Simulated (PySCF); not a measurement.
# Spinor energies of Db⁹⁶⁺ (dubnium, charge +96)

Start: [He] 2s2 2p5; 2p1/2 filled at m_j = +1/2; 2p3/2 filled at m_j = -3/2, -1/2, +1/2, +3/2. Calculated with PySCF 2.14 in an even-tempered Gaussian basis (16 s from 110 bohr⁻², ratio 2.4; 14 p from 140 bohr⁻², ratio 2.4; 5 d from 460 bohr⁻², ratio 2.6; 4 f from 690 bohr⁻², ratio 2.6): generalised Hartree-Fock with the X2C-1e Hamiltonian and a Gaussian nucleus; one run each with spin-orbit coupling (SO) screened by Boettger's factors, then bare. This is a chosen level, not necessarily the ground level.

```json
{"spinor shell": "1s1/2", "electrons": "2", "ε, screened SO (eV)": "-173725.7", "ε, bare SO (eV)": "-173723.9", "weight of nominal j (bare SO)": "1.000", "rms radius, bare SO (bohr)": "0.0122"}
{"spinor shell": "2s1/2", "electrons": "2", "ε, screened SO (eV)": "-43001.2", "ε, bare SO (eV)": "-43001.0", "weight of nominal j (bare SO)": "1.000", "rms radius, bare SO (bohr)": "0.0491"}
{"spinor shell": "2p1/2", "electrons": "1", "ε, screened SO (eV)": "-42287.1", "ε, bare SO (eV)": "-42463.9", "weight of nominal j (bare SO)": "1.000", "rms radius, bare SO (bohr)": "0.0401"}
{"spinor shell": "2p3/2", "electrons": "4", "ε, screened SO (eV)": "-34392.7", "ε, bare SO (eV)": "-34361.4", "weight of nominal j (bare SO)": "1.000", "rms radius, bare SO (bohr)": "0.0512"}
```

```csv
quantity,screened SO,bare SO
E (hartree),-23442.83084,-23444.70595
M_J,1/2,1/2
⟨J²⟩,0.750,0.750
⟨L²⟩,2.096,2.100
⟨S²⟩,0.846,0.850
```

Each row is a mean over spinors that exchange with the open shell spreads, by up to 32.329 eV (2s1/2).

Breit and QED terms are absent; they matter most for the inner s and p1/2 levels.

Densities and radii are taken from the X2C orbitals without a picture-change correction, which distorts them close to the nucleus.
